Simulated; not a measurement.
Reaction (redistribution): `C[O][GeH]([F])[Cl]` + `CO[SiH2][GeH3]` → `[F][GeH]([Cl])[GeH3]` + `CO[SiH2]OC`

Isolated molecules relaxed with PBE0-D4/def2-TZVP; ΔE leaves out vibrations. CBS: MP2 limit from def2 TZ/QZ plus the TZ coupled-cluster correction, frozen cores. Functionals use def2-TZVPP. For Ge outer-core shells are correlated without core-valence functions, which leaves a few kJ/mol of doubt a bond. Scalar relativity is left out up to krypton. Each species was taken in one conformer, which may not be the lowest.

CCSD(T)/CBS gives -92.8 kJ/mol.

Another level gave -91.2 kJ/mol. Which?
A. ωB97X-V/def2-TZVPP
B. B2PLYP/def2-TZVPP
C. BHLYP-D4/def2-TZVPP
D. revPBE-D4/def2-TZVPP

A. ωB97X-V -91.2, BHLYP-D4 -100.4, B2PLYP -96.0, revPBE-D4 -85.4 kJ/mol.

What do rigid-rotor, harmonic-oscillator terms from PBE0-D4/def2-TZVP frequencies (298.15 K, 1 bar) make of the CCSD(T)/CBS value? (Best estimate.)

Computed: ΔZPE = +2.7 kJ/mol, ΔH = -90.2 kJ/mol, ΔS = -6 J/(mol·K), ΔG = -88.4 kJ/mol. Modes under 50 cm⁻¹ make the entropy rough.

Largest T1 diagnostic among the species: 0.012.

At CCSD(T), def2-SVP lies +15.8 kJ/mol from the extrapolated value and def2-TZVPP +3.9 kJ/mol. In def2-TZVPP, CCSD(T) changes the Hartree–Fock value by +10.4 kJ/mol (the triples alone add +2.4 kJ/mol) and MP2 changes it by +7.6 kJ/mol.

CCSD(T)/CBS has its own doubt, a few kJ/mol and more with outer-core shells, so smaller differences from it don't rank the levels.

Wall times of runs on species here (8 to 13 atoms): revPBE-D4/def2-TZVPP single point (4 runs), 1.9 to 2.3 s each; BHLYP-D4/def2-TZVPP single point (4 runs), 3.5 to 4.6 s each; wB97X-V/def2-TZVPP single point (4 runs), 8 to 9.5 s each; CCSD(T)/def2-TZVPP single point (4 runs), 2.2 to 4.2 min each. They ran on 4 threads of Arm Neoverse V1 or Intel Xeon Platinum 8259CL (where recorded). Some hosts were shared, so the times are rough. The program was a development build.
